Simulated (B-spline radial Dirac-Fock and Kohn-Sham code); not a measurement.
## The free californium atom: differential elastic cross section for electrons at 6.05 keV

Level of theory: relativistic (Dirac) partial waves in the static field of the Dirac-Fock atom with Furness-McCarthy exchange, without polarisation or absorption potentials; a B-spline atomic structure program.

| θ (°) | dσ/dΩ (Å²/sr) | Sherman function |
| --- | --- | --- |
| 5 | 11.3 | 0.000 |
| 10 | 1.62 | 0.000 |
| 15 | 0.513 | -0.005 |
| 20 | 0.235 | -0.011 |
| 25 | 0.126 | -0.008 |
| 30 | 0.0754 | 0.010 |
| 35 | 0.0490 | 0.038 |
| 40 | 0.0337 | 0.061 |
| 45 | 0.0241 | 0.063 |
| 50 | 0.0178 | 0.032 |
| 55 | 0.0137 | -0.032 |
| 60 | 0.0112 | -0.108 |
| 65 | 0.00973 | -0.166 |
| 70 | 0.00893 | -0.180 |
| 75 | 0.00848 | -0.145 |
| 80 | 0.00813 | -0.075 |
| 85 | 0.00772 | 0.015 |
| 90 | 0.00712 | 0.112 |
| 95 | 0.00630 | 0.209 |
| 100 | 0.00530 | 0.303 |
| 105 | 0.00421 | 0.385 |
| 110 | 0.00318 | 0.431 |
| 115 | 0.00239 | 0.380 |
| 120 | 0.00201 | 0.146 |
| 125 | 0.00218 | -0.184 |
| 130 | 0.00299 | -0.364 |
| 135 | 0.00449 | -0.380 |
| 140 | 0.00663 | -0.331 |
| 145 | 0.00930 | -0.270 |
| 150 | 0.0123 | -0.214 |
| 155 | 0.0155 | -0.165 |
| 160 | 0.0186 | -0.124 |
| 165 | 0.0213 | -0.089 |
| 170 | 0.0234 | -0.057 |
| 175 | 0.0248 | -0.028 |

The total elastic cross section is 1.49 Å², the first transport cross section 0.116 Å² and the second, weighted with (3/2) sin²θ, 0.148 Å². The mean deflection is ⟨1 − cos θ⟩ = 0.0778, and 2.7 % of the collisions scatter beyond 90°.

On this grid of angles the cross section has a minimum near 120°.

Values without a named source are computed, but for edge energies of neutral atoms, which are taken from tables.
